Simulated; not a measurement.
Zr IV, 37 electrons, occupied as [Kr] 4d1.

Method: scalar-relativistic Kohn-Sham, SCAN, spin-polarised, spherical densities, finite nucleus; open shells are filled with parallel spins first (spin-orbit coupling, left out, can overturn this in heavy ions); meta-GGA in the generalised Kohn-Sham scheme; Fermi nuclear charge, rms radius 4.2694 fm; computed with a radial shooting solver on a logarithmic mesh with Libxc functionals.

Energy parts (eV):
total: -97900.982
kinetic: 100668.126
electron-nucleus: -234698.041
Hartree: 39229.848
exchange-correlation: -3100.915

Orbitals (lengths in bohr, moments of r in powers of bohr; r(90%) holds 90 % of the orbital's charge):
| orbital | occ. | eigenvalue (eV) | r(90%) | <r^4> |
|---|---|---|---|---|
| 1s down | 1 | -17893.74 | 0.0664 | 8.891e-06 |
| 1s up | 1 | -17893.74 | 0.0664 | 8.891e-06 |
| 2s up | 1 | -2515.998 | 0.251 | 0.001672 |
| 2s down | 1 | -2515.867 | 0.251 | 0.001672 |
| 2p up | 3 | -2243.686 | 0.231 | 0.001205 |
| 2p down | 3 | -2243.590 | 0.231 | 0.001204 |
| 3s up | 1 | -440.7717 | 0.676 | 0.08944 |
| 3s down | 1 | -440.7181 | 0.676 | 0.08946 |
| 3p up | 3 | -351.0942 | 0.698 | 0.1012 |
| 3p down | 3 | -351.0285 | 0.698 | 0.1012 |
| 3d up | 5 | -204.7825 | 0.727 | 0.1216 |
| 3d down | 5 | -204.6613 | 0.727 | 0.1214 |
| 4s up | 1 | -83.5648 | 1.76 | 4.085 |
| 4s down | 1 | -82.7429 | 1.75 | 4.039 |
| 4p up | 3 | -60.4944 | 1.98 | 6.582 |
| 4p down | 3 | -59.5134 | 1.97 | 6.439 |
| 4d up | 1 | -28.2417 | 2.80 | 25.88 |

The highest occupied level is 4d up at -28.242 eV. The spin density at the nucleus is -1.270 e/bohr^3 (1s -0.005, 2s -0.237, 3s 0.220, 4s -1.249).

Empty levels of this run are not shown, since the potential may be unsettled where no density lies.

Cost: the calculation behind this needed 0.21 s (wall time) on one thread (processor not recorded).
